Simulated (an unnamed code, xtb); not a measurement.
**Two isomers of C5H3Cl2N**

Structure I is `N#CC1=C(Cl)[C@H](Cl)C1`, a singlet and structure II is `N#CC1=CC(Cl)(Cl)C1`, a singlet. Both are isolated molecules in the gas phase, relaxed with B3LYP/def2-SVP.

Energies in hartree; the thermal terms are from GFN2-xTB frequencies at re-optimised GFN2-xTB minima (ideal gas, soft modes damped towards free rotors, one conformer each, 298.15 K, 1 atm) and include the zero-point energy:

|  | I | II |
| --- | --- | --- |
| E, CCSD(T)/def2-SVP | −1165.148987 | −1165.142636 |
| E, MP2/def2-SVP | −1165.059762 | −1165.052440 |
| E, MP2/def2-TZVPP | −1165.929710 | −1165.921756 |
| zero-point energy | 0.065579 | 0.064843 |
| H(298 K) − E | 0.074309 | 0.073618 |
| G(298 K) − E | 0.031728 | 0.031350 |

Task: Correct the CCSD(T) difference for the basis set by the MP2 change, then work out ΔE, ΔE₀, ΔH and ΔG for I → II in kcal/mol (1 Eh = 627.51 kcal/mol) and the equilibrium ratio [II]/[I].

Result: 1. Differences II − I: CCSD(T) +0.006351, MP2 in the small set +0.007322, MP2 in the large set +0.007954 Eh.
2. ΔE = +0.006351 + (+0.007954 − (+0.007322)) = +0.006983 Eh = +4.38 kcal/mol.
3. ΔE₀ = ΔE + ΔZPE = +0.006983 + (−0.000736) Eh = +3.92 kcal/mol.
4. ΔH = ΔE + (−0.000691) Eh = +3.95 kcal/mol.
5. ΔG = ΔE + (−0.000378) Eh = +4.14 kcal/mol, so ΔS = (ΔH − ΔG)/T = −2.8 J/(mol K).
6. kT = 0.9442 mEh, so K = [II]/[I] = exp(−ΔG/kT) = exp(−7.00) ≈ 9.2 × 10^−4.

Structure I is favoured at this temperature. An error of 1 kcal/mol in ΔG would change K by a factor of 5.4. Mirror images and further conformers aren't counted.

As drawn, both hold the same kinds of bond in the same numbers.

Other levels gave ΔE = +5.2 (GFN2-xTB); +3.6 (HF/STO-3G, GFN2-xTB geometries); +5.3 (r2SCAN-D4/def2-SVP, GFN2-xTB geometries); +5.2 (B3LYP/def2-SVP); +4.2 (HF/def2-SVP); +4.6 (MP2/def2-SVP); +4.0 (CCSD(T)/def2-SVP) kcal/mol. The correlated steps freeze 16 core orbitals. Programs: unnamed code, xtb 6.7.1.

Wall-clock times with 11 atoms in the input: unnamed code (10 runs), 0.16 to 17 s each. They ran on 4 threads of Arm Neoverse V2. Each time covers all that its run computed. The hosts were shared, so the times are rough. The unnamed code was a development build.
